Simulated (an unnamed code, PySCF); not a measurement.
System: rubidium atom, Rb (charge 0, doublet).

Quantity: ionisation energy (to the singlet state of charge +1; each state is the SCF solution reached for its spin), in eV. Correlated levels leave the core frozen; radicals and triplets are spin-unrestricted; no spin-orbit term is included. The frozen core is the preceding noble-gas configuration, with the filled d and f shells of earlier blocks. The outer core of K, Ca and their heavier congeners is not correlated, a term that matters for these elements. Past Kr the def2 sets carry scalar-relativistic core potentials. CBS marks a two-point X^-3 extrapolation of the correlation energy; Hartree-Fock from the larger set. The bracket is a focal-point correction in the basis named.

| level | program | ionisation energy (eV) |
|---|---|---|
| HF/def2-SVPD | unnamed code | 3.81 |
| HF/def2-TZVPPD | unnamed code | 3.80 |
| HF/def2-QZVPPD | unnamed code | 3.80 |
| SVWN5/def2-TZVPD | unnamed code | 4.40 |
| r2SCAN/def2-TZVPD | unnamed code | 4.09 |
| PBE0/def2-TZVPD | unnamed code | 4.20 |
| BHLYP/def2-TZVPD | unnamed code | 4.15 |
| wB97X-V/def2-TZVPD | unnamed code | 4.01 |
| MP2/def2-TZVPPD | unnamed code | 3.80 |
| RI-MP2/def2-TZVPPD | unnamed code | 3.80 |
| RI-MP2/def2-QZVPPD | unnamed code | 3.80 |
| RI-MP2/CBS(def2-TZVPPD,def2-QZVPPD) | unnamed code | 3.80 |
| SCS-MP2/def2-SVPD | unnamed code | 3.81 |
| SCS-MP2/def2-TZVPPD | unnamed code | 3.80 |
| SCS-MP2/def2-QZVPPD | unnamed code | 3.80 |
| CCSD/def2-QZVPPD | unnamed code | 3.80 |
| CCSD(T)/def2-SVPD | unnamed code | 3.81 |
| CCSD(T)/def2-TZVPPD | unnamed code | 3.80 |
| RI-MP2/CBS(def2-TZVPPD,def2-QZVPPD)+[CCSD(T)-MP2]/def2-QZVPPD | unnamed code | 3.80 |
| CCSD(T)/CBS(def2-TZVPPD,def2-QZVPPD) | unnamed code | 3.80 |

For comparison, minus the highest occupied orbital energy (PySCF): 3.04 eV at MN15/def2-TZVPD, 2.52 eV at TPSSh/def2-TZVPD, 2.84 eV at PW6B95/def2-TZVPD.

The unnamed code is a quantum-chemistry and plane-wave program.
